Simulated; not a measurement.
Input file:

```yaml
crystal:
  periodic: [false, false, false]
  atoms:
    - { symbol: Sn, position_ang: [0.0, 0.0, 0.0] }
    - { symbol: O, position_ang: [0.0, 0.0, 2.31] }
    - { symbol: H, position_ang: [-0.9095, -0.2814, 2.6471] }
    - { symbol: H, position_ang: [1.6408, 0.0, -0.5794] }
    - { symbol: H, position_ang: [-0.8195, 1.4198, -0.5794] }
    - { symbol: H, position_ang: [-0.8195, -1.4198, -0.5794] }
    - { symbol: F, position_ang: [1.1326, -1.7199, 0.6842] }
    - { symbol: H, position_ang: [0.7397, -1.1233, 1.8212] }
basis:
  gaussian: { orbitals: def2-SVP }
hamiltonian:
  xc: pbe0
relax:
  f_tol: 0.15
  max_steps: 25
  restrain:
    - { distance: [0, 6], at: 3.07, k: 30.0 }
    - { distance: [7, 1], at: 2.21, k: 30.0 }
    - { distance: [0, 1], at: 1.96, k: 30.0 }
    - { distance: [7, 6], at: 0.92, k: 30.0 }
```

Command:

```bash
$ dft run input.yaml --threads 1 --pin off --max-ram 2048MiB --backend cpu --events-out ev --progress --plain --runs-dir out
```

Hardware: 1 thread of Arm Neoverse N1 (shared host).

Q: Roughly how long does this run take, and how much memory?

A: 67 s, with a peak of 0.16 GiB, for 11 ionic steps.
